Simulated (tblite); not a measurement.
Start geometry of `[H]/N=C\c1[c]cc(F)cc1` [radical] from a force field or distance geometry (Å):
```
atom  x, y, z in Å
N1     3.093    0.642   -0.259
C2     2.199   -0.284   -0.107
C3     0.757   -0.085   -0.033
C4     0.208    1.209   -0.162
C5    -1.171    1.383   -0.087
C6    -2.003    0.281    0.080
F7    -3.324    0.460    0.136
C8    -1.466   -0.997    0.205
C9    -0.085   -1.191    0.143
H10    2.650    1.570   -0.336
H11    2.566   -1.327    0.000
H12   -1.602    2.374   -0.183
H13   -2.147   -1.843    0.348
H14    0.325   -2.191    0.232
```

What comes out of this run: GFN2-xTB geometry optimisation, gas phase (tblite 0.8.0)?

```
atom  x, y, z in Å
N1     3.1001    0.6051   -0.2549
C2     2.2097   -0.2688   -0.1021
C3     0.7575   -0.0730   -0.0383
C4     0.1504    1.1536   -0.1463
C5    -1.1865    1.3915   -0.0943
C6    -2.0017    0.2754    0.0853
F7    -3.3342    0.4449    0.1455
C8    -1.4684   -0.9982    0.2022
C9    -0.1011   -1.1704    0.1418
H10    2.7509    1.5592   -0.3433
H11    2.5492   -1.2969   -0.0050
H12   -1.6235    2.3735   -0.1844
H13   -2.1317   -1.8384    0.3394
H14    0.3285   -2.1580    0.2322
```

The energy falls by 19.3 kJ/mol over 27 L-BFGS steps, the largest force on an atom goes from 2.63 to 0.008 eV/Å, and the atoms move by 0.041 Å rms after alignment. Among the bonds, N1=C2 and C3–C4 change most and about equally (-0.039 to -0.038 Å). Bonds longer at the end by more than 0.005 Å: 2 of 14; shorter: 9. Among the angles that change most is C3–C4–C5, from 119.7° to 126.0°. Rotational constants go from 5193, 987.9, 830.0 to 5358, 982.8, 830.5 MHz. The orientation of the end geometry is arbitrary; only internal coordinates are fixed.

Its GFN2-xTB frequencies are all real (lowest 72 cm⁻¹). 2 starts were optimised and ended at 0.00 and 0.61 kcal/mol (GFN2-xTB); the lowest of these is shown.

One conformer stands for the species.

These are computed values.

Wall times with 14 atoms in the input: GFN2-xTB geometry optimisation, 0.12 s; GFN2-xTB harmonic vibrations run, 0.32 s. They ran on one thread of Arm Neoverse V2. Each time covers all that its run computed. The hosts were shared, so the times are rough.
